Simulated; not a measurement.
Values are calculated unless marked as measured or tabulated.
Neutral arsenic, configuration [Ar] 3d10 4s2 4p3.

Level of theory: scalar-relativistic Kohn-Sham, BLYP, spin-polarised, spherical densities, point nucleus; open shells are filled with parallel spins first (a radial shooting solver on a logarithmic mesh with Libxc functionals).

Energy parts (eV):
total: -61532.299
kinetic: 62720.752
electron-nucleus: -148313.840
Hartree: 26348.879
exchange-correlation: -2288.091

Orbitals (lengths in bohr, moments of r in powers of bohr):
| orbital | occ. | eigenvalue (eV) | <r^2> |
|---|---|---|---|
| 1s up | 1 | -11722.07 | 0.002786 |
| 1s down | 1 | -11721.95 | 0.002786 |
| 2s up | 1 | -1486.591 | 0.04849 |
| 2s down | 1 | -1486.535 | 0.04849 |
| 2p up | 3 | -1303.763 | 0.03846 |
| 2p down | 3 | -1303.658 | 0.03846 |
| 3s up | 1 | -189.6216 | 0.4130 |
| 3s down | 1 | -189.4719 | 0.4127 |
| 3p up | 3 | -133.1115 | 0.4484 |
| 3p down | 3 | -132.9429 | 0.4477 |
| 3d up | 5 | -40.2398 | 0.5879 |
| 3d down | 5 | -39.9888 | 0.5792 |
| 4s up | 1 | -14.9569 | 4.312 |
| 4s down | 1 | -13.1100 | 4.354 |
| 4p up | 3 | -5.6004 | 7.501 |
| 4p down | 0 | -3.8722 | 8.624 |

The highest occupied level is 4p up at -5.600 eV. For comparison, the ionisation energy in NIST's Atomic Spectra Database is 9.789 eV (measured). In exact Kohn-Sham theory the highest level is minus the ionisation energy, but local and semilocal functionals leave it too shallow, through self-interaction and a potential that decays too fast; potentials with the right tail come closer.

Run time: the run behind this took 0.25 s of wall time on one thread (processor not recorded).
